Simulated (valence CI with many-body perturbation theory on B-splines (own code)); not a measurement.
The numbers below are computed, except where a source is named.
Sensitivity of CI+MBPT for Og LXXIX

Method: relativistic CI+MBPT: four valence electrons over a frozen Dirac-Fock core [Kr], radial functions for each j: 6 s, 6 p, 5 d, 5 f, 1 g, with the one-electron correlation potential Σ1, the two-electron term Σ2, the three-electron term Σ3, Breit, model QED; selected CI, second order for the rest, scaled by the run's own slope (own B-spline code, finite nucleus).

No measured spectrum was set against this ion. As an estimate, large intervals hold to a few tenths of a per cent, small ones and those within an open d or f shell to about a per cent. Only levels of the ground parity were solved; by the run's estimate the other parity begins above the list, which can be wrong where configurations are misplaced. The start configuration was taken from a lighter ion of the sequence.

The reference run has the lowest level (4d3/2^4) J=0 and an ionisation energy of 6497.68 eV. Its largest variational space holds 4780 state functions.

Levels are named by their leading jj configuration (3d3/2^4 stands for four electrons in 3d with j = 3/2), which in mixed levels can hold well under half, so a name can repeat and another be missing.

Changed runs:
A. scale of Σ1 1 → 0; hole-hole ladder in Σ2 on → off
B. QED terms on → off; shift of the energy in Σ1 (hartree) 0 → 74.711
C. screening of Σ1 on → off
D. box radius (bohr) 1.8902 → 0.18 (bad on purpose)

Excitation energies of the reference run in cm⁻¹, and shifts in cm⁻¹:

```
                 Level  Reference      A      B      C
   (4d3/2^3 4d5/2) J=1    1601930  -5961   +995   +654
   (4d3/2^3 4d5/2) J=4    1676580  -6948   +992   +654
   (4d3/2^3 4d5/2) J=2    1703520  -5101   +998   +656
   (4d3/2^3 4d5/2) J=3    1719740  -5837   +996   +655
Ionisation energy (eV)    6497.68  -3.97  +0.20  +0.20
```

Run D: It gave no result. The program said: "cannot reshape array of size 0 into shape (0,newaxis)".

Run times: 4 of the runs behind this took 23 to 25 s of wall time each, on one thread of Intel Xeon 6975P-C (Granite Rapids). The hosts were shared, so the times are rough.
